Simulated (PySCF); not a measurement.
C₄H₃BrClF, SMILES C=C=C(Cl)[C@H](F)Br.

The structure is a stationary point at B3LYP-D3(BJ)/def2-SVP. The structure was generated by enumeration; whether it is a known compound was not checked. One conformer was computed; it need not be the lowest.

Two levels are set side by side: PBE/def2-TZVP (PySCF) and B3LYP/def2-TZVP (PySCF). Same geometry, gas phase. Differences are taken from unrounded values.

```
quantity                     B3LYP
---------------------------  -----
orbital gap (eV)              5.85
highest occupied level (eV)  -7.48
lowest empty level (eV)      -1.63
dipole moment (D)             2.05
mean polarisability (bohr³)   85.8
```

Problem. What does PBE give, and how far is it from B3LYP? (An estimate is asked for; the answer gives what the named calculation found.)

Solution. 
```tsv
quantity	PBE	PBE minus B3LYP
orbital gap (eV)	4.16	-1.69
highest occupied level (eV)	-6.53	0.95
lowest empty level (eV)	-2.36	-0.74
dipole moment (D)	2.04	-0.01
mean polarisability (bohr³)	87.8	2.0
```

Without exact exchange PBE keeps part of each electron's self-repulsion, which lifts occupied levels and narrows the gap. Differences between two approximate levels are no errors against the true value.

Rough cost on one machine, each run with all the roots and properties that it gave: B3LYP against PBE within a factor of 2.
